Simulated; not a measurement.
Gas-phase electronic energies from the program, PBE0-D4/def2-TZVP geometries. CBS: MP2 limit from def2 TZ/QZ plus the TZ coupled-cluster correction, frozen cores. DFT in def2-TZVPP. Each species was taken in one conformer, which may not be the lowest. Close contacts that the SMILES don't draw, and that count in the energies: H···Al 1.99 Å in `B[NH][AlH][Cl]`.

Reaction (ligand exchange at a B–N bond): `BN([SiH3])[SiH2]C` + `[NH2][AlH][Cl]` → `B[NH][AlH][Cl]` + `C[SiH2]N[SiH3]`

`BN([SiH3])[SiH2]C`:

Z-matrix (Å, degrees):
```
Si
N 1 1.749
H 1 1.487 2 109.5
H 1 1.486 2 110.4 3 118.7
H 1 1.482 2 108.9 3 -120.4
Si 2 1.761 1 119.8 3 -53.0
B 2 1.407 1 122.2 3 126.5
C 6 1.860 2 111.3 1 109.1
H 6 1.490 2 106.2 1 -11.0
H 6 1.485 2 109.1 1 -128.2
H 7 1.203 2 119.2 1 179.6
H 7 1.199 2 120.6 1 -0.5
H 8 1.093 6 110.8 2 -59.2
H 8 1.092 6 110.5 2 60.9
H 8 1.093 6 110.6 2 -179.3
```

`[NH2][AlH][Cl]`:

Cartesian coordinates in Å:
```
N 0.448 -0.446 -0.762
Al -0.374 0.205 0.646
Cl -0.537 2.292 0.795
H 0.585 -1.429 -0.936
H 0.848 0.105 -1.504
H -0.970 -0.726 1.762
```

`B[NH][AlH][Cl]`:

Cartesian coordinates in Å:
```
B -0.659 0.241 -0.956
N -0.832 0.382 0.399
Al 0.739 -0.455 0.732
Cl 2.442 0.730 1.070
H 0.385 -0.403 -1.224
H -1.306 0.616 -1.883
H -1.590 0.882 0.829
H 0.821 -1.992 1.033
```

`C[SiH2]N[SiH3]`:

Cartesian coordinates in Å:
```
C 0.758 1.100 1.735
Si 1.015 0.045 0.219
N -0.397 -0.854 -0.218
Si -1.364 -0.707 -1.638
H 1.673 1.646 1.984
H -0.042 1.826 1.574
H 0.491 0.486 2.600
H 2.154 -0.882 0.479
H 1.345 0.896 -0.955
H -0.652 -1.607 0.406
H -1.148 0.649 -2.203
H -2.801 -0.888 -1.294
H -1.032 -1.710 -2.689
```

Task: Is it downhill or uphill in electronic energy at CCSD(T)/CBS, and by how much? (An estimate is asked.)

Result: the program gave: Uphill: ΔE = +7.5 kJ/mol.

Task: What do these levels give: PBE-D4, RPA@PBE/def2-TZVPP, HF/def2-SVP, CCSD/def2-SVP, CCSD/def2-TZVPP, CCSD(T)/def2-TZVPP? (An estimate is asked.)

Result: Computed: PBE-D4 2.0, RPA@PBE/def2-TZVPP 9.8, HF/def2-SVP 10.5, CCSD/def2-SVP 1.5, CCSD/def2-TZVPP 9.6, CCSD(T)/def2-TZVPP 8.5 kJ/mol.

Largest T1 diagnostic among the species: 0.012.

In def2-TZVPP, CCSD(T) changes the Hartree–Fock value by −7.3 kJ/mol (the triples alone add −1.0 kJ/mol) and MP2 changes it by −5.8 kJ/mol. The D4 term adds +4.6 kJ/mol with B3LYP and +2.6 kJ/mol with PBE0; it sums over pairs of atoms, weighted by their polarisabilities, and B3LYP, whose exchange is more repulsive, gets the larger term. Leaving LDA and LC-ωPBE aside and taking each functional with its dispersion term where it has one, the values, not all of them listed here, spread over 12.2 kJ/mol, from r2SCAN-D4 to BLYP-D4. LDA lies −3.8 kJ/mol from PBE without D4.

B3LYP here is the variant with VWN-RPA as its local correlation; programs differ in this.

Wall times of runs on species here (6 to 15 atoms): BLYP-D4/def2-TZVPP single point (4 runs), 0.95 to 2.9 s each on 2 to 4 threads, plus one NVIDIA H100 GPU for one of the runs; CCSD(T)/def2-SVP single point (4 runs), 0.5 to 13 s each on 2 to 4 threads; PBE0-D4/def2-TZVPP single point (4 runs), 1.1 to 3 s each on 2 to 4 threads, plus one NVIDIA H100 GPU for one of the runs; r2SCAN-D4/def2-TZVPP single point (4 runs), 2.8 to 8 s each on 2 to 4 threads, plus one NVIDIA H100 GPU for one of the runs; CCSD(T)/def2-TZVPP single point (4 runs), 5.5 to 68 s each on 2 to 4 threads, plus one NVIDIA H100 GPU for one of the runs; PBE0-D4/def2-TZVP vibrational analysis (4 runs), 23 s to 1.8 min each on 2 to 4 threads, plus one NVIDIA H100 GPU for one of the runs. They ran on various AMD EPYC and Intel Xeon processors (where recorded). Some hosts and some GPUs were shared, so the times are rough. The program was a development build.
